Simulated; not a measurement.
Species: Sg12+. Configuration: [Hg] 5f12 6p2 (not the ground configuration).

Method: scalar-relativistic Kohn-Sham, PBEsol, spin-polarised, spherical densities, finite nucleus; open shells are filled with parallel spins first (spin-orbit coupling, left out, can overturn this in heavy ions); Fermi nuclear charge, rms radius 5.97 fm (estimated from 0.836 A^(1/3) + 0.57 fm); computed with a radial shooting solver on a logarithmic mesh with Libxc functionals.

Energy parts (hartree):
total: -40403.0324
kinetic: 51187.4748
electron-nucleus: -104933.1548
Hartree: 13940.0958
exchange-correlation: -597.4483

Orbitals (lengths in bohr, moments of r in powers of bohr; r(90%) holds 90 % of the orbital's charge):
orbital  occ.  eigenvalue (hartree)      <r>      <r^2>  r(90%)       <r^4>
1s up       1             -6095.155  0.01087  0.0001703  0.0205   8.805e-08
1s down     1             -6095.148  0.01087  0.0001703  0.0205   8.805e-08
2s up       1             -1214.270  0.04560   0.002494  0.0719  0.00001113
2s down     1             -1214.265  0.04559   0.002494  0.0719  0.00001113
2p up       3             -948.3675  0.04466   0.002455  0.0734  0.00001217
2p down     3             -948.3613  0.04466   0.002455  0.0734  0.00001217
3s up       1             -325.6672   0.1184    0.01610   0.174   0.0003929
3s down     1             -325.6468   0.1184    0.01610   0.174   0.0003929
3p up       3             -254.0640   0.1263    0.01854   0.189   0.0005381
3p down     3             -254.0420   0.1263    0.01854   0.189   0.0005380
3d up       5             -205.2789   0.1159    0.01569   0.179   0.0004270
3d down     5             -205.2603   0.1159    0.01569   0.179   0.0004270
4s up       1             -95.26151   0.2530    0.07228   0.362    0.007441
4s down     1             -95.24454   0.2531    0.07228   0.362    0.007440
4p up       3             -72.01718   0.2796    0.08871   0.403     0.01138
4p down     3             -72.00145   0.2796    0.08870   0.403     0.01137
4d up       5             -53.42749   0.2886    0.09563   0.425     0.01385
4d down     5             -53.41014   0.2885    0.09560   0.425     0.01384
4f up       7             -35.38136   0.2760    0.08804   0.421     0.01317
4f down     7             -35.35883   0.2759    0.08800   0.421     0.01315
5s up       1             -28.72461   0.5048     0.2849   0.710      0.1126
5s down     1             -28.66686   0.5046     0.2846   0.710      0.1123
5p up       3             -21.08613   0.5768     0.3732   0.817      0.1960
5p down     3             -21.01889   0.5763     0.3725   0.816      0.1951
5d up       5             -14.46384   0.6536     0.4833   0.942      0.3411
5d down     5             -14.38665   0.6524     0.4814   0.940      0.3381
6s up       1             -10.25647    1.015      1.141    1.41       1.774
6s down     1             -10.12955    1.013      1.138    1.41       1.768
5f up       7              -8.28332   0.7921     0.7232    1.19      0.8345
5f down     5              -8.18725   0.7886     0.7170    1.18      0.8213
6p up       2              -8.02785    1.189      1.567    1.66       3.344
6p down     0              -7.89364    1.191      1.574    1.66       3.383

The highest occupied level is 6p up at -218.45 eV. The density falls to 0.001 e/bohr^3 at r = 2.32 bohr. Spin moment in Bohr magnetons: 4. The spin density at the nucleus is -133.69 e/bohr^3 (1s -16.29, 2s 1.72, 3s -17.50, 4s 20.98, 5s -52.87, 6s -69.73).

Timing: the calculation behind this took 0.44 s of wall time on one thread (processor not recorded).
